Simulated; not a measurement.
System: BNH₂F, charge 0, doublet. BNH2F (SMILES [NH]BF, doublet).
B3LYP-D3(BJ)/def2-TZVP minimum from the program:
```xyz
5

B     -0.3380     0.0907    -0.2603
F      0.1698     1.0668     0.4915
H     -1.2966     0.3183    -0.9451
N      0.1203    -1.2294    -0.1846
H      0.6159    -1.7671    -0.8846
```
Charge 0, spin multiplicity 2.

Total energies in aug-cc-pVDZ, 17 correlated electrons, 3 frozen orbitals. Open shells are spin-unrestricted; no spin-orbit coupling. Cores are frozen in correlated methods. No relativity.

```json
[
 {"method": "HF", "program": "unnamed code", "energy (Eh)": "-179.79303", "minus CCSDT(Q) (mEh)": "464.77"},
 {"method": "MP2", "program": "unnamed code", "energy (Eh)": "-180.21799", "minus CCSDT(Q) (mEh)": "39.82"},
 {"method": "CCSD", "program": "unnamed code", "energy (Eh)": "-180.24408", "minus CCSDT(Q) (mEh)": "13.73"},
 {"method": "CCSD(T)", "program": "unnamed code", "energy (Eh)": "-180.25604", "minus CCSDT(Q) (mEh)": "1.76"},
 {"method": "CCSDT(Q)", "program": "unnamed code", "energy (Eh)": "-180.25781", "minus CCSDT(Q) (mEh)": "0.00"}
]
```

Rough core times of the program's runs on a shared machine: CCSD(T) 30 s, CCSDT(Q) 2 h.
